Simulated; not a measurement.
Pa35+, 56 electrons, occupied as [Kr] 4d10 4f10. All-electron calculation, scalar-relativistic Kohn-Sham, BLYP, spin-polarised, spherical densities, finite nucleus; open shells are filled with parallel spins first (spin-orbit coupling, left out, can overturn this in heavy ions); Fermi nuclear charge, rms radius 5.6995 fm. Program: a radial shooting solver on a logarithmic mesh with Libxc functionals.

Radial electron density D(r) = 4 pi r^2 rho(r):

```
   r/bohr * D(r) (the largest magnitude, 174, reaches the edge; | marks zero)
0.0007903 |    *
 0.001013 |      *
 0.001287 |        *
 0.001637 |           *
 0.002081 |               *
 0.002645 |                    *
 0.003389 |                         *
 0.004309 |                               *
 0.005477 |                                    *
 0.006963 |                                       *
 0.008923 |                                        *
  0.01134 |                                       *
  0.01442 |                                    *
  0.01833 |                                   *
   0.0233 |                                      *
  0.02986 |                                              *
  0.03796 |                                                      *
  0.04826 |                                                      *
  0.06135 |                                               *
  0.07862 |                                           *
  0.09995 |                                                 *
   0.1271 |                                                    *
   0.1615 |                                         *
   0.2053 |                              *
   0.2631 |                                *
   0.3345 |                                *
   0.4252 |                   *
   0.5406 |     *
   0.6927 |*
   0.8806 *
    1.119 *
```

D(r) has 4 maxima, at r = 0.00878, 0.0431, 0.120, 0.299 bohr, and minima at 0.0176, 0.0768, 0.221 bohr, inside which lie 1.84, 10.93, 30.41 electrons.

The calculation behind this needed 0.2 s of wall time on one thread (processor not recorded).
